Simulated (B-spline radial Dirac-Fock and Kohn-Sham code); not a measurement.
X-ray emission lines of Cf⁶²⁺

System: californium as Cf⁶²⁺, configuration [Ar] 3d10 4s2 4p6.

These are calculated numbers from a B-spline atomic structure program; the model is Dirac-Fock energy differences between relaxed states, corrected for Breit and QED terms. A line energy is the difference of two single-hole energies; the list is a selection of electric-dipole transitions between resolved j subshells. Correlation energy is missing from these numbers.

| line | energy (keV) | wavelength (Å) |
| --- | --- | --- |
| Kβ2' (K-N3) | 134.398 | 0.092251 |
| Kβ2'' (K-N2) | 133.966 | 0.092549 |
| Kβ1 (K-M3) | 130.029 | 0.095351 |
| Kβ3 (K-M2) | 128.752 | 0.096297 |
| Kα1 (K-L3) | 115.053 | 0.10776 |
| Kα2 (K-L2) | 109.840 | 0.11288 |
| Lγ3 (L1-N3) | 25.461 | 0.48696 |
| Lγ2 (L1-N2) | 25.029 | 0.49536 |
| Lγ5 (L2-N1) | 23.935 | 0.51800 |
| Lβ3 (L1-M3) | 21.092 | 0.58783 |
| Lβ1 (L2-M4) | 20.786 | 0.59648 |
| Lβ4 (L1-M2) | 19.814 | 0.62573 |
